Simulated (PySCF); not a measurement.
Solvent effects on NMR parameters

Molfile (atoms numbered from 1):
```
C4H9FOSi
     RDKit          3D

 16 16  0  0  0  0  0  0  0  0999 V2000
    2.9716   -0.4847    0.6933 F   0  0  0  0  0  0  0  0  0  0  0  0
    2.2527   -0.3759   -0.4848 C   0  0  0  0  0  0  0  0  0  0  0  0
    0.7650    0.7585   -0.1923 Si  0  0  2  0  0  4  0  0  0  0  0  0
   -0.6228   -0.0132    0.8208 C   0  0  0  0  0  0  0  0  0  0  0  0
   -1.5319   -0.5334   -0.3052 C   0  0  0  0  0  0  0  0  0  0  0  0
   -1.4571    0.4636   -1.4645 C   0  0  0  0  0  0  0  0  0  0  0  0
   -0.1147    0.8865   -1.6220 O   0  0  0  0  0  0  0  0  0  0  0  0
    1.9236   -1.3814   -0.8031 H   0  0  0  0  0  0  0  0  0  0  0  0
    2.9130    0.0152   -1.2794 H   0  0  0  0  0  0  0  0  0  0  0  0
    1.2569    2.0795    0.2947 H   0  0  0  0  0  0  0  0  0  0  0  0
   -0.3062   -0.8021    1.5184 H   0  0  0  0  0  0  0  0  0  0  0  0
   -1.1302    0.7667    1.4135 H   0  0  0  0  0  0  0  0  0  0  0  0
   -2.5734   -0.6829    0.0225 H   0  0  0  0  0  0  0  0  0  0  0  0
   -1.1628   -1.5132   -0.6535 H   0  0  0  0  0  0  0  0  0  0  0  0
   -2.1026    1.3399   -1.2609 H   0  0  0  0  0  0  0  0  0  0  0  0
   -1.8034    0.0153   -2.4097 H   0  0  0  0  0  0  0  0  0  0  0  0
  1  2  1  0
  2  3  1  0
  3  4  1  0
  4  5  1  0
  5  6  1  0
  6  7  1  0
  7  3  1  0
  2  8  1  0
  2  9  1  0
  3 10  1  1
  4 11  1  0
  4 12  1  0
  5 13  1  0
  5 14  1  0
  6 15  1  0
  6 16  1  0
M  END
```

GIAO PBE0/pcSseg-1 in PySCF 2.14.0 with density-fitted response routines on one PBE0-D3(BJ)/def2-SVP conformer, non-relativistic, equivalent nuclei averaged. Solvents enter as an IEF-PCM continuum (chloroform with ε = 4.7) around the gas-phase geometry. Shifts are referred to CFCl3, TMS computed in the same medium.

Gas phase, δ in ppm: F1 -307.6, C2 75.2, C6 70.2, C5 28.4, C4 9.3, Si3 15.3, H10 5.03, H9 4.53, H8 4.22, H16 4.07, H15 3.59, H13 1.89, H14 1.62, H11 1.04. Dipole moment 2.05 D.

Task: How does each δ change in the continuum?

Result: 
```
atoms                                                   environment  Δδ, chloroform
   F1                                     fluorine on an sp3 carbon            -2.6
   C2                                    sp3 CH2 bonded to F and Si            +1.3
   C6                                           sp3 CH2 bonded to O            +0.9
   C5                                             sp3 CH2 in a ring            +0.2
   C4                                          sp3 CH2 bonded to Si            +0.5
  Si3             silicon bonded to 2 C, O, H, in a 5-membered ring            +0.9
  H10  hydrogen on a silicon bonded to 2 C, O, in a 5-membered ring           -0.06
   H9                     hydrogen on an sp3 CH2 bonded to F and Si           +0.16
   H8                     hydrogen on an sp3 CH2 bonded to F and Si           +0.21
  H16                            hydrogen on an sp3 CH2 bonded to O           +0.05
  H15                            hydrogen on an sp3 CH2 bonded to O           +0.06
  H13                              hydrogen on an sp3 CH2 in a ring           +0.08
  H14                              hydrogen on an sp3 CH2 in a ring           +0.10
  H11                           hydrogen on an sp3 CH2 bonded to Si           +0.05
```

Changes are relative to the gas phase. The dipole moment becomes 2.40 D in chloroform.

Task: Which nuclei move most (in ppm), and what does the model miss?

Result: F1 (fluorine on an sp3 carbon, -2.6 ppm) in chloroform. A continuum only polarises the solute; specific hydrogen bonds, the anisotropy of aromatic solvents and changes of geometry or conformer are outside it.

Time and hardware: of two timed runs behind this (PBE0/pcSseg-1 NMR shielding; inputs of 16 atoms), the shorter took 35 s of wall time and the longer 46 s, on one thread of AMD EPYC 7R43. The hosts were shared with other jobs, which can slow a run.
